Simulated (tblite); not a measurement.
C₃H₁₀GeO₄Si.
SMILES with atom numbers: `[CH3:1][O:2][GeH2:3][O:4][CH2:5][C:6](=[O:7])[O:8][SiH3:9]` (hydrogens: H10, H11, H12 on C1; H13, H14 on Ge3; H15, H16 on C5; H17, H18, H19 on Si9)

Cartesian coordinates in Å at the GFN2-xTB level; atoms count from 1:
```
atom  x, y, z in Å
C1    -2.409    1.244    0.431
O2    -2.524   -0.148    0.617
Ge3   -1.769   -1.495   -0.197
O4    -0.374   -2.171    0.689
C5     0.900   -1.669    0.869
C6     1.134   -0.381    0.130
O7     0.285    0.144   -0.553
O8     2.327    0.134    0.277
Si9    2.694    1.584   -0.488
H10   -1.371    1.558    0.312
H11   -2.831    1.724    1.316
H12   -2.971    1.562   -0.450
H13   -2.704   -2.587    0.204
H14   -1.554   -1.306   -1.680
H15    1.092   -1.483    1.935
H16    1.647   -2.397    0.518
H17    1.816    2.615    0.054
H18    4.076    1.671   -0.047
H19    2.526    1.410   -1.924
```

Level: GFN2-xTB in tblite, geometry and Hessian alike; calculated harmonic values, unscaled, isolated species. Against measured fundamentals such values can be off by several per cent, at times by over 20. Modes of hydrogen on germanium and silicon can be 10 to 20 % off. One conformer, not necessarily the lowest. The optimisation stopped once no atom felt more than 0.01 eV/Å.

Lowest wavenumbers of the output (negative numbers stand for imaginary wavenumbers):
```
mode    cm-1
  1     -50.8
  2      34.8
  3      54.9
  4      64.4
  5      82.9
  6     117.8
  7     127.8
  8     161.8
  9     163.8
 10     197.6
```

Task: Is this structure a minimum?

Result: Not by this Hessian. 1 mode is imaginary beyond 20i (51i cm⁻¹), so at this level the point lies at or near a first-order saddle. The curvature is small, so loose convergence or finite differences may be the whole cause.

Task: Which atoms move in the imaginary mode?

Result: 51i: H10 (methyl hydrogen) 35 %, H12 (methyl hydrogen) 34 %, H11 (methyl hydrogen) 27 %. These are shares of the mass-weighted motion.

Task: What is the remedy?

Result: Step along that mode in both directions, optimise again with tighter thresholds and repeat the frequencies. The zero-point energy of this point (77.5 kcal/mol) counts the 50 real modes alone, and thermal corrections from it aren't those of a minimum.

The GFN2-xTB harmonic vibrations run behind this (19 atoms in its input) took 2.7 s of wall time on one thread of Intel Xeon at 2.5 GHz, with a peak memory of 0.18 GiB. The host was shared with other jobs, which can slow a run.
